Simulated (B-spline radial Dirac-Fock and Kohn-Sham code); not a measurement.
These are calculated numbers from a B-spline atomic structure program; the model is multi-electron Dirac-Fock with separately optimised hole states, Breit and Lamb-shift corrections added in first order. Free atoms and ions in their tabulated ground configurations, energies from the vacuum level.

Question: Order these levels by binding energy, lowest first.
A. Ra²⁺ 4f5/2
B. La⁶⁺ 4d3/2
C. Ir⁵⁺ 4f5/2
D. Ho³⁺ 4d5/2
E. Al⁴⁺ 2s
F. Fl 5d5/2

Answer: C (140.5 eV), B (186.5 eV), E (197.8 eV), D (205.9 eV), A (308.0 eV), F (319.8 eV).

Question: Order these levels by binding energy, lowest first.
A. Es⁴⁺ 5s
B. Nd⁷⁺ 3d3/2
C. Ta⁶⁺ 4p1/2
D. Pb²⁺ 4p3/2
E. Ni²⁺ 2p3/2
F. Sn²⁺ 3s

Answer: A (495.5 eV), C (568.8 eV), D (675.1 eV), E (890.6 eV), F (914.9 eV), B (1117.1 eV).
